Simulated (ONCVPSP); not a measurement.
How hard is this curium ONCV potential?

* Element: curium
* Generator: ONCVPSP 4.0.1
* Type: optimised norm-conserving Vanderbilt (ONCV)
* Functional: PBE
* Relativity: scalar-relativistic
* Frozen core: [Xe] 4f14 5d10 6s2
* Valence charge: 16
* Reference configuration: 5f7 6p6 6d1 (charge +2)
* Partial waves: s scattering state at 0.36 Ha: rc 2.85 bohr, ncon 5, nbas 8, qcut 2 1/bohr, 1 projector; 6p: rc 2.40 bohr, ncon 4, nbas 8, qcut 5.4 1/bohr, 2 projectors, debl 3.6 Ha; 6d: rc 2.60 bohr, ncon 5, nbas 9, qcut 3.8 1/bohr, 2 projectors, debl 0.7 Ha; 5f: rc 1.45 bohr, ncon 3, nbas 8, qcut 13.9 1/bohr, local
* Local potential: the f channel
* Core correction: Teter function, fcfact 5, rcfact 1.4

In the s channel the program set the typed energies aside and used 0.050 Ha.

Task: For each optimised wave give the share of its norm inside rc, the residual kinetic energy above qcut (Ha) and the cutoffs (Ha) for errors of 10, 1, 0.1 and 0.01 mHa per electron.

Result:

```json
{"wave": "s projector 1", "norm inside rc": "0.199", "residual KE": "1.7e-02", "10 mHa": "2.4", "1 mHa": "5.7", "0.1 mHa": "12.3", "0.01 mHa": "20.6"}
{"wave": "6p", "norm inside rc": "0.898", "residual KE": "3.3e-06", "10 mHa": "4.2", "1 mHa": "8.6", "0.1 mHa": "11.5", "0.01 mHa": "13.8"}
{"wave": "p projector 2", "norm inside rc": "0.114", "residual KE": "1.0e-04", "10 mHa": "5.9", "1 mHa": "11.1", "0.1 mHa": "14.7", "0.01 mHa": "42.2"}
{"wave": "6d", "norm inside rc": "0.563", "residual KE": "6.3e-05", "10 mHa": "4.3", "1 mHa": "5.7", "0.1 mHa": "7.2", "0.01 mHa": "17.8"}
{"wave": "d projector 2", "norm inside rc": "0.199", "residual KE": "1.4e-04", "10 mHa": "4.5", "1 mHa": "6.1", "0.1 mHa": "7.7", "0.01 mHa": "16.9"}
{"wave": "5f", "norm inside rc": "0.732", "residual KE": "1.8e-09", "10 mHa": "50.7", "1 mHa": "61.7", "0.1 mHa": "70.5", "0.01 mHa": "78.4"}
```

The occupied waves need 62 Ha and 71 Ha for 1 and 0.1 mHa. Note: ghosts flagged at negative energy: s at -513.0 eV, s at -137.5 eV, p at -52.8 eV (a further GHOST(-) flag falls on a real empty level of the atom); GHOST(+) flagged for d at 19.6 eV. A true bound ghost makes a file unfit for plane-wave use. 3 of 4 tests not solved or not reliable.

Cost: the ONCVPSP run behind this took 4.2 s (wall time) on one thread (processor not recorded). Command: `oncvpsp.x < Cm.dat > Cm.out`.
